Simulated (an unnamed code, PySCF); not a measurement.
Isomers of C2H5NSi. Isolated molecules, 0 K electronic values unless said otherwise. One relaxed conformer stands for each flexible species; it need not be the lowest. Strings in code marks are SMILES. Quantity: electronic energy of isomers of C2H5NSi relative to `N#CC[SiH3]`. Level 1: PBE-D3(BJ)/def2-TZVP // B3LYP-D3(BJ)/def2-TZVP (PySCF). Level 2: frozen-core CCSD(T)/cc-pVTZ // B3LYP-D3(BJ)/def2-TZVP (unnamed code).

```csv
case,level 1 (kcal/mol),level 2 (kcal/mol)
`C#C[SiH2]N` (C–Si–N–H torsion 72°),9.5,8.0
`C=CN=[SiH2]` (C–C–N–Si torsion 55°),25.3,33.5
`C[SiH]=C=N`,26.8,37.3
`NC#C[SiH3]`,27.3,31.6
`C#CN[SiH3]`,28.2,30.5
`CN=C=[SiH2]`,34.5,withheld
`C1=[SiH]CN1`,35.6,47.6
`C=NC=[SiH2]` (C–N–C–Si torsion 180°),40.0,48.4
```

### Question
Fit level 2 = a + b·x to the 7 complete rows by least squares, with x = level 1 in kcal/mol. Give a, b and the rms residual, and predict the withheld value.

### Answer
Means of the 7 rows: x̄ = 27.529, ȳ = 33.843 kcal/mol. Σ(x − x̄)² = 551.71 and Σ(x − x̄)(y − ȳ) = 755.01, so b = 1.368 and a = ȳ − b·x̄ = -3.82 kcal/mol. The rms residual is 3.03 kcal/mol. At x = 34.5 the line gives 43.4 kcal/mol. The run for `CN=C=[SiH2]` gave 43.3 kcal/mol, so the line is off by 0.1 kcal/mol, within twice the rms residual.

Codes: unnamed code, PySCF.
